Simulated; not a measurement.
A set of 12 reactions (redistribution), with CCSD(T)/CBS values in kJ/mol:

```csv
reaction,ΔE
`C[O][In]([CH3])[F]` + `[SiH3]S[SiH2]S` → `C[O][In]([F])[SH]` + `C[SiH2]S[SiH3]`,-28.1
`C=C[B](C)[GaH][F]` + `C[Se]C=N` → `C[Se][GaH][F]` + `C=CB(C)C=N`,-146.8
`F[SiH](F)O[SiH2]S` + `O[SiH2]OCS` → `SCO[SiH2]S` + `O[SiH2]O[SiH](F)F`,0.6
`[CH3][Zr]([OH])([OH])[OH]` + `Cl[SiH2]BBr` → `[OH][Zr]([OH])([OH])[Br]` + `CB[SiH2]Cl`,-125.3
`C[CH2][Al]([NH2])[F]` + `NC1(F)O[SiH2]1` → `C[CH2][Al]([F])[F]` + `NC1(N)O[SiH2]1`,-96.4
`N[SiH](Cl)Br` + `[SiH3]N[SiH2]Cl` → `N[SiH](Cl)N[SiH3]` + `Cl[SiH2]Br`,-4.5
`C[Si](F)(F)[SnH3]` + `C#[C][SnH2][F]` → `F[Si](F)(F)[SnH3]` + `C#[C][SnH2][CH3]`,-80.4
`[NH2][AlH][SiH2]S` + `[CH3][GaH2]` → `[NH2][AlH][SiH3]` + `[CH3][GaH][SH]`,-58.4
`[CH3][GeH]([NH2])[OH]` + `N[Si]1(F)[AlH][S]1` → `[NH2][GeH]([OH])[F]` + `C[Si]1(N)[AlH][S]1`,49.9
`C=C([SiH3])[SiH2]O` + `C=CO[Si](O)(O)O` → `O[SiH2]O[Si](O)(O)O` + `C=CC(=C)[SiH3]`,-188.5
`[F][SnH]([SiH3])[Cl]` + `CS[SiH](N)Cl` → `N[SiH]([SiH3])Cl` + `C[S][SnH]([F])[Cl]`,34.4
`CC[Se][Hf]([Cl])([Cl])[Cl]` + `[CH3][Cd][OH]` → `C[Se][Hf]([Cl])([Cl])[Cl]` + `C[CH2][Cd][OH]`,25.8
```

Program: an electronic-structure code. Geometries: PBE0-D4/def2-TZVP. ΔE: electronic, gas phase. CBS: MP2 limit from def2 TZ/QZ plus the TZ coupled-cluster correction, frozen cores. Functionals use def2-TZVPP. B3LYP here is the variant with VWN-RPA as its local correlation; programs differ in this. def2 core potentials past Kr. For Br, Cd, Ga, Ge, Hf, In, Se, Sn, Zr outer-core shells are correlated without core-valence functions, which leaves a few kJ/mol of doubt a bond. Scalar relativity is left out up to krypton. One conformer a species, not always the lowest. Close contacts that the SMILES don't draw, and that count in the energies: H···Hf 2.67 Å in `CC[Se][Hf]([Cl])([Cl])[Cl]`.

Give the mean, mean absolute and largest difference (level minus CCSD(T)/CBS, kJ/mol) for: PBE-D4, PBE0-D4, B3LYP-D4, B2PLYP, PBE, MP2/def2-TZVPP, CCSD/def2-TZVPP, CCSD(T)/def2-TZVPP, HF/def2-QZVPP, MP2/def2-QZVPP, SCS-MP2/def2-QZVPP, HF/CBS(def2), MP2/CBS(def2), CCSD/CBS(def2). (An estimate is asked.)

Computed: 
| level | mean | mean absolute | largest |
| --- | --- | --- | --- |
| PBE-D4 | 4.6 | 7.4 | 19.0 |
| PBE0-D4 | 2.1 | 5.2 | 12.7 |
| B3LYP-D4 | 1.6 | 4.4 | 9.2 |
| B2PLYP | -0.2 | 3.1 | -7.9 |
| PBE | 4.4 | 7.6 | 19.2 |
| MP2/def2-TZVPP | -1.5 | 3.0 | -8.5 |
| CCSD/def2-TZVPP | -1.2 | 2.4 | -5.9 |
| CCSD(T)/def2-TZVPP | -0.8 | 1.8 | -5.2 |
| HF/def2-QZVPP | -5.4 | 7.9 | -28.0 |
| MP2/def2-QZVPP | -1.1 | 3.1 | -6.9 |
| SCS-MP2/def2-QZVPP | -1.0 | 1.9 | -4.0 |
| HF/CBS(def2) | -5.4 | 7.9 | -28.0 |
| MP2/CBS(def2) | -0.7 | 2.9 | -7.6 |
| CCSD/CBS(def2) | -0.4 | 1.0 | -2.5 |

The largest T1 diagnostic in the set is 0.016, for `C[O][In]([F])[SH]` (customary mark 0.02).

CCSD(T)/CBS is a level of theory with its own doubt, and the functionals carry their triple-zeta basis error, so these figures describe this set and don't rank the functionals.

Wall times of runs on species here (5 to 14 atoms): PBE-D4/def2-TZVPP single point (48 runs), 0.8 to 33 s each on 2 to 4 threads, plus one NVIDIA H100 GPU for 4 of the runs; PBE0-D4/def2-TZVPP single point (48 runs), 0.85 to 67 s each on 2 to 4 threads, plus one NVIDIA H100 GPU for 4 of the runs; B3LYP-D4/def2-TZVPP single point (48 runs), 1.4 s to 2.8 min each on 2 to 4 threads, plus one NVIDIA H100 GPU for 4 of the runs; PBE0-D4/def2-TZVP relaxation (48 runs), 6 s to 4.8 min each on 2 to 4 threads, plus one NVIDIA H100 GPU for 6 of the runs; PBE0-D4/def2-TZVP vibrational analysis (35 runs), 28 s to 3.7 min each on 2 to 4 threads, plus one NVIDIA H100 GPU for 2 of the runs; CCSD(T)/def2-TZVPP single point (48 runs), 3.2 s to 10 min each on 2 to 4 threads, plus one NVIDIA H100 GPU for 6 of the runs. They ran on various AMD EPYC, Arm Neoverse and Intel Xeon processors (where recorded). Some hosts and some GPUs were shared, so the times are rough. The program was a development build.
